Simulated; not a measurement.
The same molecule with X = O, S, Se. PBE0-D4/def2-TZVP geometries, multiplicity 1. Each molecule was computed in one conformer, which needn't be the lowest.

Scalar relativity is left out up to krypton.

| X | molecule | mean X–Ge bond length / Å | mean X–H bond length / Å | LUMO energy (ωB97M-V/def2-TZVPP) / eV | HOMO–LUMO gap (PBE0/def2-TZVPP) / eV | zero-point energy (PBE0-D4/def2-TZVP) / kJ/mol |
| --- | --- | --- | --- | --- | --- | --- |
| O | `[CH3][GeH]([OH])[Cl]` | 1.770 | 0.960 | 2.08 | 8.92 | 156.9 |
| S | `[CH3][GeH]([SH])[Cl]` | 2.212 | 1.344 | 1.73 | 7.38 | 146.1 |

(1) Give the row for X = Se, `[CH3][GeH]([Cl])[SeH]`. (Estimate.)

Results:

(1) Computed: 
```json
{"X": "Se", "molecule": "`[CH3][GeH]([Cl])[SeH]`", "mean X–Ge bond length / Å": "2.346", "mean X–H bond length / Å": "1.469", "LUMO energy (ωB97M-V/def2-TZVPP) / eV": "1.37", "HOMO–LUMO gap (PBE0/def2-TZVPP) / eV": "6.68", "zero-point energy (PBE0-D4/def2-TZVP) / kJ/mol": "142.8"}
```

From O to Se the mean X–Ge bond length rises at each step, by 0.576 Å in all; the mean X–H bond length rises at each step, by 0.509 Å in all; the LUMO energy (ωB97M-V/def2-TZVPP) falls at each step, by 0.71 eV in all; the HOMO–LUMO gap (PBE0/def2-TZVPP) falls at each step, by 2.24 eV in all; the zero-point energy (PBE0-D4/def2-TZVP) falls at each step, by 14.1 kJ/mol in all. Bonds lengthen as the atom grows down the group.

Spin–orbit coupling is left out; it splits and shifts lone-pair levels of the heavy atoms by tenths of an eV.

Positive LUMOs are unbound, so they and the gaps depend on the basis.

Wall-clock times of runs on species here (9 atoms): PBE0-D4/def2-TZVPP single point (3 runs), 2.7 to 4.9 s each on 2 to 4 threads; PBE0-D4/def2-TZVP vibrational analysis (3 runs), 33 s to 2.9 min each on 2 to 4 threads, plus one NVIDIA H100 GPU for one of the runs. They ran on various AMD EPYC and Arm Neoverse processors. The hosts and some GPUs were shared with other jobs. The program was a development build.
